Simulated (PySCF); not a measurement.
AtN and its ions

PBE0; basis At def2-SVPD with ECP60, N def2-SVPD; scalar-relativistic core potentials; PySCF 2.14. Neutral (UKS): triplet (π ↑↑), Re = 2.105 Å, ωe = 569 cm⁻¹, De = 1.72 eV, HOMO -7.44 eV, LUMO -2.70 eV.

AtN⁻ (UKS): quartet (σ ↑, π ↑↑), Re = 3.046 Å, ωe = 120 cm⁻¹. The energies at the minima are -317.01530 hartree for AtN and -317.07376 for AtN⁻.

Work out the adiabatic electron affinity, without and with harmonic zero-point energies (1 hartree = 27.2114 eV, 1 eV = 8065.5 cm⁻¹), and the change of the bond length.

At PBE0: 0.05846 hartree = 1.591 eV between the minima; the zero-point term (569.0 − 120.0)/2 cm⁻¹ = +0.028 eV makes it 1.619 eV. Re changes by +94.1 pm against the neutral. The electron enters a σ orbital, and the ion is left as a loose complex of an ion and an atom.

These are scalar-relativistic numbers at best; spin–orbit coupling would shift them, the dissociation energy most. States were picked by a PBE0 search and need not be the measured ground states.
